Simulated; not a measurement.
Computed with an electronic-structure code on PBE0-D4/def2-TZVP structures; ΔE is electronic, products minus reactants. CBS: MP2 limit from def2 TZ/QZ plus the TZ coupled-cluster correction, frozen cores. DFT in def2-TZVPP. For Br outer-core shells are correlated without core-valence functions, which leaves a few kJ/mol of doubt a bond. Scalar relativity is left out up to krypton. Each species was taken in one conformer, which may not be the lowest.

`C[SiH2][SiH2]Br` + `[CH3][AlH][Cl]` → `C[SiH2][Al]([CH3])[Cl]` + `[SiH3]Br`  (formal exchange of groups at the Si–Si bond)

```tsv
level	ΔE (kJ/mol)	difference from CCSD(T)/CBS
PBE-D4	1.6	-0.1
PBE0-D4	1.8	0.1
ωB97X-V	3.1	1.4
ωB97M-V	4.3	2.6
B2PLYP	0.5	-1.2
PBE	-0.5	-2.2
HF/def2-TZVPP	-0.4	-2.1
SCS-MP2/def2-QZVPP	1.7	0.0
HF/CBS(def2)	-0.3	-2.0
MP2/CBS(def2)	3.9	2.2
CCSD(T)/CBS	1.7	0
```

Largest T1 diagnostic among the species: 0.010.

The D4 term adds +3.7 kJ/mol with B3LYP and +1.8 kJ/mol with PBE0; it sums over pairs of atoms, weighted by their polarisabilities, and B3LYP, whose exchange is more repulsive, gets the larger term.

B3LYP here is the variant with VWN-RPA as its local correlation; programs differ in this.

CCSD(T)/CBS has its own doubt, a few kJ/mol and more with outer-core shells, so smaller differences from it don't rank the levels.

Wall times of runs on species here (5 to 13 atoms): PBE-D4/def2-TZVPP single point (4 runs), 0.8 to 3.1 s each on 2 to 4 threads; CCSD(T)/def2-QZVPP single point, 89 s on 4 threads. They ran on AMD EPYC 9R45 or Arm Neoverse V1 (where recorded). Some hosts were shared, so the times are rough. The program was a development build.
